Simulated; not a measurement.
Program: an electronic-structure code. Geometries: PBE0-D4/def2-TZVP. ΔE: electronic, gas phase. CBS: MP2 limit from def2 TZ/QZ plus the TZ coupled-cluster correction, frozen cores. Functionals use def2-TZVPP. B3LYP here is the variant with VWN-RPA as its local correlation; programs differ in this. def2 core potentials past Kr. For Sn outer-core shells are correlated without core-valence functions, which leaves a few kJ/mol of doubt a bond. One conformer a species, not always the lowest.

Reaction (redistribution): `N[SiH2]CCl` + `F[CH]([SiH3])[SnH3]` → `[SiH3][SiH2]CCl` + `N[CH](F)[SnH3]`

`N[SiH2]CCl`:

Z-matrix (Å, degrees):
```
Si
C 1 1.888
N 1 1.711 2 115.1
H 1 1.488 2 107.2 3 -119.6
H 1 1.484 2 106.4 3 121.2
Cl 2 1.790 1 108.7 3 -57.7
H 2 1.092 1 112.3 3 -176.3
H 2 1.091 1 112.6 3 60.9
H 3 1.007 1 120.0 2 64.3
H 3 1.007 1 120.4 2 -81.1
```

`F[CH]([SiH3])[SnH3]`:

```xyz
11

F    -0.233   -1.692   -1.050
C     0.395   -0.638   -0.371
Si    0.284    0.946   -1.388
Sn   -0.500   -0.482    1.610
H     1.445   -0.919   -0.225
H     0.914    0.780   -2.724
H     0.999    2.003   -0.623
H    -1.138    1.338   -1.559
H    -2.082    0.138    1.463
H     0.450    0.566    2.567
H    -0.534   -2.041    2.299
```

`[SiH3][SiH2]CCl`:

```xyz
11

Si   -0.891    1.650   -0.175
Si   -0.498   -0.614    0.288
C     1.303   -1.039   -0.089
Cl    1.624   -2.761    0.257
H    -2.309    1.998    0.110
H    -0.010    2.509    0.662
H    -0.607    1.941   -1.607
H    -0.768   -0.899    1.722
H    -1.378   -1.469   -0.551
H     1.544   -0.866   -1.138
H     1.990   -0.450    0.521
```

`N[CH](F)[SnH3]`:

Z-matrix (Å, degrees):
```
C
F 1 1.418
Sn 1 2.176 2 107.8
N 1 1.402 2 113.0 3 123.0
H 1 1.092 2 105.1 3 -117.9
H 3 1.709 1 106.8 2 83.1
H 3 1.704 1 110.3 2 -36.8
H 3 1.706 1 109.6 2 -158.0
H 4 1.013 1 113.5 2 62.3
H 4 1.010 1 113.8 2 -64.3
```

Question: Is it downhill or uphill in electronic energy at CCSD(T)/CBS, and by how much? (Best estimate.)

Answer: Computed: Uphill: ΔE = +0.78 eV.

Question: What do these levels give: PBE, PBE0, B3LYP, MP2/def2-TZVPP, SCS-MP2/def2-TZVPP, HF/CBS(def2)? (Best estimate.)

Answer: the program gave: PBE 0.49, PBE0 0.57, B3LYP 0.68, MP2/def2-TZVPP 0.83, SCS-MP2/def2-TZVPP 0.83, HF/CBS(def2) 0.87 eV.

Largest T1 diagnostic among the species: 0.013.

From PBE to PBE0 (25 % exact exchange), in def2-TZVPP and without D4, ΔE moves by +0.08 eV.

Wall-clock times of runs on species here (10 to 11 atoms): PBE0-D4/def2-TZVPP single point (4 runs), 2.3 to 2.9 s each; PBE0-D4/def2-TZVP relaxation (4 runs), 21 to 33 s each; CCSD(T)/def2-TZVPP single point (4 runs), 90 s to 2.8 min each; PBE0-D4/def2-TZVP vibrational analysis (2 runs), 98 s to 6.5 min each. They ran on 2 to 4 threads of Arm Neoverse V2 or Intel Xeon 6975P-C (where recorded). Some hosts were shared with other jobs. The program was a development build.
